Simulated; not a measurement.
Values are calculated unless marked as measured or tabulated.
Task: Fr58+, 29 electrons, occupied as [Ar] 3d10 4s1. Code: a radial shooting solver on a logarithmic mesh with Libxc functionals. Model: Dirac Kohn-Sham, LDA (Slater exchange, Perdew-Wang correlation), spin-unpolarised, spherical densities, finite nucleus; Fermi nuclear charge, rms radius 5.6951 fm. Some entries of the table are withheld. Estimate them.

orbital,occ.,eigenvalue (hartree),<r> (bohr),<r^2> (bohr^2)
1s1/2,2,(1),0.01481,0.0003060
2s1/2,2,-804.3406,0.06138,0.004528
2p1/2,2,-780.2545,0.04999,0.003148
2p3/2,4,-672.8620,0.05948,0.004307
3s1/2,2,-286.1116,0.1568,0.02823
3p1/2,2,-275.4283,0.1473,(2)
3p3/2,4,-249.8765,0.1633,(3)
3d3/2,4,-232.9991,0.1407,(4)
3d5/2,6,-227.5637,0.1455,(5)
4s1/2,1,-142.7440,0.3081,0.1071
4p1/2,0,-138.0846,0.3023,0.1039
4p3/2,0,-129.0437,0.3243,0.1193
5s1/2,0,-85.44964,0.5109,0.2926

Result: 
(1) 1s1/2 eigenvalue (hartree): -3841.195
(2) 3p1/2 <r^2> (bohr^2): 0.02535
(3) 3p3/2 <r^2> (bohr^2): 0.03089
(4) 3d3/2 <r^2> (bohr^2): 0.02308
(5) 3d5/2 <r^2> (bohr^2): 0.02454

Time and hardware: the run behind this took 0.12 s (wall time) on one thread (processor not recorded).
